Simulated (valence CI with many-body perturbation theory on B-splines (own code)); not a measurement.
## Mc32+: electric-dipole lines

Calculated by valence CI with perturbative core correlation (CI+MBPT): five valence electrons over a frozen Dirac-Fock core [Xe] 4f14 5d10, radial functions for each j: 7 s, 7 p, 7 d, 7 f, 4 g, 2 h, with the one-electron correlation potential Σ1, the two-electron term Σ2, the three-electron term Σ3, Breit, model QED; selected CI, second order for the rest (own B-spline code, finite nucleus).

No measured spectrum was set against this ion. As an estimate, large intervals hold to a few tenths of a per cent, small ones and those within an open d or f shell to about a per cent. Core correlation moves these levels by up to 19000 cm⁻¹, and in measured spectra 5 to 20 % of such shifts remained as error; rates that hang on mixing are uncertain with them. Among the levels kept, up to 370 cm⁻¹ of a level comes from second order outside the variational space, and about a tenth of that is noise between levels of different J, which matters for small intervals. The start configuration was taken from a lighter ion of the sequence.

Lines 1 to 50 of 143 in falling wavelength, among levels below 180680 cm⁻¹, chosen from the strongest by gf and those to the six lowest levels. Wavelengths and rates use the calculated energies. Electric multipoles are in the length gauge, E1 and E2 with the static RPA response of the core. Weak lines are less certain than strong ones. Lines between different terms over intervals too small for the method are left out, as are lines whose strength nearly cancels. Where a level lies close to another of its J and parity, the split of strength between their lines is uncertain. The highest levels of a list are the least certain.

Levels are named by their leading jj configuration (3d3/2^4 stands for four electrons in 3d with j = 3/2), which in mixed levels can hold well under half, so a name can repeat and another be missing. Letters in brackets count levels of one name in rising energy.

| λ vac (Å) | Upper | Lower | A (s⁻¹) | S (a.u.) |
| --- | --- | --- | --- | --- |
| 23490 | (5f5/2^3 5f7/2 6s) J=7/2 [b] | (5f5/2^3 5f7/2^2) J=7/2 [b] | 2.89e-01 | 1.48e-05 |
| 23290 | (5f5/2^3 5f7/2^2) J=9/2 [c] | (5f5/2^3 5f7/2 6s) J=9/2 [b] | 9.36e-01 | 5.84e-05 |
| 22790 | (5f5/2^3 5f7/2^2) J=13/2 [b] | (5f5/2^3 5f7/2 6s) J=11/2 [b] | 1.48e+00 | 1.21e-04 |
| 18850 | (5f5/2^3 5f7/2 6s) J=11/2 [b] | (5f5/2^3 5f7/2^2) J=9/2 [b] | 3.76e-01 | 1.49e-05 |
| 18230 | (5f5/2^4 5f7/2) J=11/2 [a] | (5f5/2^4 6s) J=9/2 | 2.85e-01 | 1.02e-05 |
| 15770 | (5f5/2^3 5f7/2^2) J=1/2 | (5f5/2^4 6s) J=1/2 | 6.48e+00 | 2.51e-05 |
| 15250 | (5f5/2^3 5f7/2^2) J=11/2 [a] | (5f5/2^3 5f7/2 6s) J=9/2 [a] | 9.92e-01 | 2.08e-05 |
| 15080 | (5f5/2^3 5f7/2 6s) J=5/2 [b] | (5f5/2^3 5f7/2^2) J=7/2 [b] | 8.66e-01 | 8.80e-06 |
| 13450 | (5f5/2^3 5f7/2^2) J=7/2 [a] | (5f5/2^3 5f7/2 6s) J=9/2 [a] | 8.46e-01 | 8.12e-06 |
| 12600 | (5f5/2^3 5f7/2 6s) J=7/2 [b] | (5f5/2^4 5f7/2) J=7/2 [c] | 1.09e+01 | 8.63e-05 |
| 12530 | (5f5/2^3 5f7/2^2) J=11/2 [b] | (5f5/2^3 5f7/2 6s) J=9/2 [b] | 2.31e+00 | 2.69e-05 |
| 12450 | (5f5/2^3 5f7/2^2) J=17/2 [b] | (5f5/2^3 5f7/2 6s) J=15/2 | 5.89e+00 | 1.01e-04 |
| 12000 | (5f5/2^3 5f7/2^2) J=15/2 [b] | (5f5/2^3 5f7/2 6s) J=13/2 | 3.97e+00 | 5.42e-05 |
| 11060 | (5f5/2^3 5f7/2^2) J=13/2 [c] | (5f5/2^3 5f7/2 6s) J=15/2 | 2.18e+00 | 2.03e-05 |
| 11050 | (5f5/2^4 6s) J=7/2 | (5f5/2^4 5f7/2) J=7/2 [a] | 1.07e+00 | 5.69e-06 |
| 10950 | (5f5/2^3 5f7/2 6s) J=15/2 | (5f5/2^3 5f7/2^2) J=17/2 [a] | 4.40e+00 | 4.56e-05 |
| 10390 | (5f5/2^3 5f7/2^2) J=7/2 [b] | (5f5/2^3 5f7/2 6s) J=7/2 [a] | 5.15e+00 | 2.28e-05 |
| 9698 | (5f5/2^3 5f7/2 6s) J=5/2 [b] | (5f5/2^4 5f7/2) J=7/2 [c] | 3.61e+01 | 9.76e-05 |
| 9119 | (5f5/2^3 5f7/2 6s) J=13/2 | (5f5/2^3 5f7/2^2) J=15/2 [a] | 1.30e+01 | 6.79e-05 |
| 8745 | (5f5/2^3 5f7/2 6s) J=5/2 [a] | (5f5/2^3 5f7/2^2) J=3/2 [a] | 2.76e+00 | 5.47e-06 |
| 7998 | (5f5/2^3 5f7/2 6s) J=7/2 [a] | (5f5/2^3 5f7/2^2) J=9/2 [a] | 5.55e+00 | 1.12e-05 |
| 7370 | (5f5/2^3 5f7/2 6s) J=15/2 | (5f5/2^3 5f7/2^2) J=13/2 [a] | 5.25e+00 | 1.66e-05 |
| 7259 | (5f5/2^4 5f7/2) J=9/2 [a] | (5f5/2^4 6s) J=7/2 | 5.30e-01 | 1.00e-06 |
| 6676 | (5f5/2^3 5f7/2 6s) J=9/2 [b] | (5f5/2^3 5f7/2^2) J=11/2 [a] | 3.04e+01 | 4.47e-05 |
| 6577 | (5f5/2^3 5f7/2^2) J=13/2 [c] | (5f5/2^3 5f7/2 6s) J=13/2 | 4.31e+00 | 8.47e-06 |
| 6337 | (5f5/2^3 5f7/2^2) J=9/2 [c] | (5f5/2^3 5f7/2 6s) J=7/2 [a] | 3.92e+01 | 4.93e-05 |
| 6156 | (5f5/2^3 5f7/2 6s) J=11/2 [b] | (5f5/2^3 5f7/2^2) J=13/2 [a] | 6.87e+00 | 9.50e-06 |
| 6117 | (5f5/2^3 5f7/2 6s) J=17/2 | (5f5/2^3 5f7/2^2) J=17/2 [a] | 1.93e+01 | 3.92e-05 |
| 6062 | (5f5/2^3 5f7/2 6s) J=7/2 [b] | (5f5/2^3 5f7/2^2) J=7/2 [a] | 9.37e+00 | 8.24e-06 |
| 5829 | (5f5/2^4 5f7/2) J=5/2 [b] | (5f5/2^4 6s) J=3/2 | 8.47e+01 | 4.97e-05 |
| 5300 | (5f5/2^3 5f7/2 6s) J=5/2 [b] | (5f5/2^3 5f7/2^2) J=7/2 [a] | 6.56e+01 | 2.89e-05 |
| 5272 | (5f5/2^4 6s) J=3/2 | (5f5/2^4 5f7/2) J=1/2 | 1.94e+01 | 5.62e-06 |
| 5035 | (5f5/2^3 5f7/2 6s) J=11/2 [b] | (5f5/2^3 5f7/2^2) J=11/2 [a] | 5.65e+01 | 4.27e-05 |
| 4429 | (5f5/2^4 5f7/2) J=9/2 [b] | (5f5/2^4 6s) J=9/2 | 8.57e+00 | 3.68e-06 |
| 4266 | (5f5/2^4 6s) J=9/2 | (5f5/2^4 5f7/2) J=7/2 [a] | 1.65e+01 | 6.33e-06 |
| 4241 | (5f5/2^4 6s) J=1/2 | (5f5/2^4 5f7/2) J=3/2 [b] | 2.26e+02 | 1.70e-05 |
| 4168 | (5f5/2^3 5f7/2 6s) J=9/2 [b] | (5f5/2^3 5f7/2^2) J=9/2 [a] | 2.85e+02 | 1.02e-04 |
| 4154 | (5f5/2^3 5f7/2 6s) J=11/2 [a] | (5f5/2^4 5f7/2) J=11/2 [b] | 8.74e+01 | 3.71e-05 |
| 4108 | (5f5/2^3 5f7/2 6s) J=17/2 | (5f5/2^3 5f7/2^2) J=15/2 [a] | 2.72e+01 | 1.68e-05 |
| 4035 | (5f5/2^3 5f7/2 6s) J=9/2 [a] | (5f5/2^4 5f7/2) J=11/2 [b] | 8.81e+01 | 2.86e-05 |
| 3872 | (5f5/2^3 5f7/2^2) J=9/2 [c] | (5f5/2^3 5f7/2 6s) J=9/2 [a] | 4.07e+01 | 1.17e-05 |
| 3839 | (5f5/2^3 5f7/2 6s) J=5/2 [b] | (5f5/2^3 5f7/2^2) J=5/2 [a] | 2.53e+01 | 4.24e-06 |
| 3823 | (5f5/2^4 5f7/2) J=3/2 [b] | (5f5/2^4 6s) J=3/2 | 2.84e+01 | 3.13e-06 |
| 3790 | (5f5/2^3 5f7/2 6s) J=7/2 [b] | (5f5/2^3 5f7/2^2) J=9/2 [a] | 1.85e+01 | 3.97e-06 |
| 3786 | (5f5/2^4 6s) J=3/2 | (5f5/2^4 5f7/2) J=3/2 [a] | 3.98e+02 | 4.27e-05 |
| 3771 | (5f5/2^4 5f7/2) J=7/2 [b] | (5f5/2^4 6s) J=7/2 | 9.33e+00 | 1.98e-06 |
| 3768 | (5f5/2^3 5f7/2^2) J=9/2 [c] | (5f5/2^3 5f7/2 6s) J=11/2 [a] | 8.10e+01 | 2.14e-05 |
| 3388 | (5f5/2^3 5f7/2^2) J=11/2 [b] | (5f5/2^3 5f7/2 6s) J=9/2 [a] | 2.00e+02 | 4.60e-05 |
| 3350 | (5f5/2^4 6s) J=3/2 | (5f5/2^4 5f7/2) J=5/2 [a] | 6.80e+01 | 5.05e-06 |
| 3308 | (5f5/2^3 5f7/2^2) J=11/2 [b] | (5f5/2^3 5f7/2 6s) J=11/2 [a] | 1.29e+02 | 2.76e-05 |

Run time: a run of the calculation behind this took 28 min (wall time) on one thread of Arm Neoverse V1. The host was shared, so the time is rough.
